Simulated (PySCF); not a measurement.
Species: [Pd(CO)Cl3]-, CCl₃OPd (charge -1 and singlet state).
Structure used (PBE0-D3(BJ)/def2-SVP), in Å, numbered top down from 1:
```
atom  x, y, z in Å
Pd1   -0.466   -0.001    0.006
C2     1.390    0.005   -0.014
O3     2.529    0.008   -0.028
Cl4   -0.349    2.334   -0.046
Cl5   -2.774   -0.011    0.027
Cl6   -0.330   -2.335    0.056
```

Method used: PySCF 2.14.0, PBE0-D3(BJ)/def2-SVP geometry optimisation, gas phase, def2 core potentials past Kr.

Masses are those of the commonest isotopes; rigid-rotor values at the optimised geometry. 

**Question.** Give the principal moments of inertia and the rotational constants in MHz.

**Answer.** Ia = 372.18, Ib = 381.30, Ic = 753.48 u·Å²; 505379 MHz·u·Å²/I gives A = 1358, B = 1325, C = 670.7 MHz.

**Question.** Classify the top.

**Answer.** A near-oblate asymmetric top. Ray's parameter κ = (2B − A − C)/(A − C) = 0.905; −1 is the prolate and +1 the oblate limit.

**Question.** What does the inertial defect say?

**Answer.** Planar: Δ = Ic − Ia − Ib = 0.00 u·Å². For a rigid frame Δ = −2 Σ m c², so it vanishes when all atoms lie in the ab plane; here none is more than 0.01 Å from it.

**Question.** Which lines would a microwave search look for?

**Answer.** The dipole components (about the centre of mass, as the species is charged) are |μa| = 0.00 D, |μb| = 3.78 D, |μc| = 0.00 D; the symmetry axis of this C2v structure is b, so μa and μc vanish by symmetry and there are no a-type or c-type lines. Some lines, for components of 0.1 D or more:

```json
{"type": "b", "branch": "Q", "J(Ka,Kc)": "2(2,0) ← 2(1,1)", "MHz": "721", "lower level (cm⁻¹)": "0.245"}
{"type": "b", "branch": "Q", "J(Ka,Kc)": "3(3,0) ← 3(2,1)", "MHz": "774", "lower level (cm⁻¹)": "0.511"}
{"type": "b", "branch": "Q", "J(Ka,Kc)": "4(3,1) ← 4(2,2)", "MHz": "1870", "lower level (cm⁻¹)": "0.805"}
{"type": "b", "branch": "Q", "J(Ka,Kc)": "3(2,1) ← 3(1,2)", "MHz": "1922", "lower level (cm⁻¹)": "0.447"}
{"type": "b", "branch": "Q", "J(Ka,Kc)": "2(1,1) ← 2(0,2)", "MHz": "1965", "lower level (cm⁻¹)": "0.179"}
{"type": "b", "branch": "R", "J(Ka,Kc)": "1(1,1) ← 0(0,0)", "MHz": "2029", "lower level (cm⁻¹)": "0.000"}
{"type": "b", "branch": "Q", "J(Ka,Kc)": "4(4,1) ← 4(3,2)", "MHz": "2177", "lower level (cm⁻¹)": "0.806"}
{"type": "b", "branch": "R", "J(Ka,Kc)": "2(0,2) ← 1(1,1)", "MHz": "3336", "lower level (cm⁻¹)": "0.068"}
{"type": "b", "branch": "Q", "J(Ka,Kc)": "4(2,2) ← 4(1,3)", "MHz": "3341", "lower level (cm⁻¹)": "0.694"}
{"type": "b", "branch": "Q", "J(Ka,Kc)": "3(2,2) ← 3(1,3)", "MHz": "3355", "lower level (cm⁻¹)": "0.336"}
{"type": "b", "branch": "Q", "J(Ka,Kc)": "4(3,2) ← 4(2,3)", "MHz": "3359", "lower level (cm⁻¹)": "0.694"}
{"type": "b", "branch": "R", "J(Ka,Kc)": "2(1,2) ← 1(0,1)", "MHz": "3370", "lower level (cm⁻¹)": "0.067"}
{"type": "b", "branch": "Q", "J(Ka,Kc)": "4(1,3) ← 4(0,4)", "MHz": "4694", "lower level (cm⁻¹)": "0.537"}
{"type": "b", "branch": "Q", "J(Ka,Kc)": "4(2,3) ← 4(1,4)", "MHz": "4694", "lower level (cm⁻¹)": "0.537"}
{"type": "b", "branch": "R", "J(Ka,Kc)": "3(0,3) ← 2(1,2)", "MHz": "4695", "lower level (cm⁻¹)": "0.179"}
{"type": "b", "branch": "R", "J(Ka,Kc)": "3(1,3) ← 2(0,2)", "MHz": "4696", "lower level (cm⁻¹)": "0.179"}
{"type": "b", "branch": "R", "J(Ka,Kc)": "3(1,2) ← 2(2,1)", "MHz": "5982", "lower level (cm⁻¹)": "0.248"}
{"type": "b", "branch": "R", "J(Ka,Kc)": "4(0,4) ← 3(1,3)", "MHz": "6037", "lower level (cm⁻¹)": "0.336"}
{"type": "b", "branch": "R", "J(Ka,Kc)": "4(1,3) ← 3(2,2)", "MHz": "7375", "lower level (cm⁻¹)": "0.448"}
{"type": "b", "branch": "R", "J(Ka,Kc)": "4(2,3) ← 3(1,2)", "MHz": "7381", "lower level (cm⁻¹)": "0.447"}
{"type": "b", "branch": "R", "J(Ka,Kc)": "3(3,1) ← 2(2,0)", "MHz": "7476", "lower level (cm⁻¹)": "0.269"}
{"type": "b", "branch": "R", "J(Ka,Kc)": "4(2,2) ← 3(3,1)", "MHz": "8606", "lower level (cm⁻¹)": "0.518"}
{"type": "b", "branch": "R", "J(Ka,Kc)": "3(3,0) ← 2(2,1)", "MHz": "8678", "lower level (cm⁻¹)": "0.248"}
{"type": "b", "branch": "R", "J(Ka,Kc)": "4(3,2) ← 3(2,1)", "MHz": "8818", "lower level (cm⁻¹)": "0.511"}
{"type": "b", "branch": "R", "J(Ka,Kc)": "4(4,1) ← 3(3,0)", "MHz": "10222", "lower level (cm⁻¹)": "0.537"}
{"type": "b", "branch": "R", "J(Ka,Kc)": "4(4,0) ← 3(3,1)", "MHz": "11323", "lower level (cm⁻¹)": "0.518"}
{"type": "b", "branch": "R", "J(Ka,Kc)": "4(3,1) ← 3(2,2)", "MHz": "12587", "lower level (cm⁻¹)": "0.448"}
```

**Question.** Estimate the classical rotational partition function at 100 K, 200 K and 298.15 K.

**Answer.** Point group C2v, symmetry number σ = 2; q = (√π/σ)·√((kT/h)³/(ABC)), k/h = 20836.6 MHz/K: 76700 at 100 K, 217000 at 200 K, 395000 at 298.15 K.

Not checked by PBE0-D3(BJ)/def2-SVP frequencies. No vibrational averaging or centrifugal distortion is included, and the geometry carries the error of its method. Quadrupole hyperfine structure (35Cl) is left out.

On x86-64 server, one thread, no GPU, shared host, this took 36 s of wall time. This is the geometry optimisation.
